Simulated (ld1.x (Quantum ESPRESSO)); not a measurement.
## Plane-wave convergence, TM potential for neptunium

| Item | Value |
| --- | --- |
| Element | neptunium |
| Generator | ld1.x (Quantum ESPRESSO) 7.5 |
| Type | norm-conserving Troullier–Martins (Kleinman–Bylander form) |
| Functional | PBE |
| Relativity | fully relativistic |
| Frozen core | [Rn] |
| Valence charge | 7 |
| Reference configuration | 5f4 6d1 7s1.75 7p0 (charge +0.25) |
| Partial waves | 7s (bound): rc 3.20 bohr; 7p (bound, empty): rc 4.20 bohr; 6d (bound): rc 3.75 bohr; 5f (bound): rc 1.50 bohr |
| Local potential | all-electron potential smoothed inside 1.30 bohr (lloc = -1) |
| Core correction | none |

Open shells are filled in proportion to 2j + 1 (rel_dist='average').

The pseudo-atom Hamiltonian at the reference potential is diagonalised in spherical Bessel functions j_l(qr) that vanish at 20 bohr, with q² up to the cutoff. All-electron valence levels (Ry): 7s -0.4067, 7p1/2 -0.1954, 7p3/2 -0.1448, 6d3/2 -0.2883, 6d5/2 -0.2486, 5f5/2 -0.4497, 5f7/2 -0.3788.

Problem. How do the lowest levels (Ry) of each channel move with the cutoff, and are there ghosts?

Solution.

```csv
cutoff (Ry),s #1,s #2,s #3,p1/2 #1,p1/2 #2,p1/2 #3,p1/2 #4,p3/2 #1,p3/2 #2,p3/2 #3,p3/2 #4,d3/2 #1,d3/2 #2,d5/2 #1,d5/2 #2,f5/2 #1,f7/2 #1,f7/2 #2,Σ f·Δε (mRy)
8,-14.1279,-0.4061,-0.0496,-3.6448,-0.1953,-0.0019,0.1218,-4.3780,-0.1447,0.0118,0.1436,-0.2816,0.0042,-0.2448,0.0071,0.0551,0.0551,0.1529,1862.7
18,-20.9827,-0.7341,-0.4067,-9.5322,-0.1954,-0.0021,0.1213,-9.8403,-0.1448,0.0115,0.1413,-0.2883,0.0035,-0.2486,0.0066,0.0548,0.0548,0.1498,1855.3
35,-23.6843,-3.5482,-0.4067,-13.0716,-0.1954,-0.0027,0.1151,-13.2556,-0.4325,-0.1448,0.0121,-0.2883,0.0035,-0.2486,0.0066,0.0517,0.0521,0.1175,1843.9
60,-24.2957,-4.9864,-0.4067,-13.9301,-0.3671,-0.1954,-0.0015,-14.0866,-1.0086,-0.1448,0.0119,-0.2883,0.0034,-0.2486,0.0066,-0.2684,-0.2232,0.0566,666.3
100,-24.3428,-5.2094,-0.4067,-14.0360,-0.5127,-0.1954,-0.0016,-14.1887,-1.1404,-0.1448,0.0119,-0.2883,0.0034,-0.2486,0.0066,-0.4468,-0.3766,0.0561,9.7
160,-24.3438,-5.2167,-0.4067,-14.0380,-0.5168,-0.1954,-0.0016,-14.1906,-1.1440,-0.1448,0.0119,-0.2883,0.0034,-0.2486,0.0066,-0.4496,-0.3787,0.0561,0.2
400,-24.3438,-5.2167,-0.4067,-14.0380,-0.5168,-0.1954,-0.0016,-14.1906,-1.1441,-0.1448,0.0119,-0.2883,0.0034,-0.2486,0.0066,-0.4496,-0.3788,0.0561,0.0
```

Result: ghost states, extra bound levels that the all-electron valence spectrum of the same l lacks: s at -331.2 eV, p3/2 at -193.1 eV, p1/2 at -191.0 eV, s at -71.0 eV, p3/2 at -15.6 eV and 1 more (a true bound ghost makes a file unfit for plane-wave use); 10 mRy is reached at 100 Ry and 1 mRy at 120 Ry.

Timing: the run behind this took 2.6 s of wall time on one thread (processor not recorded).
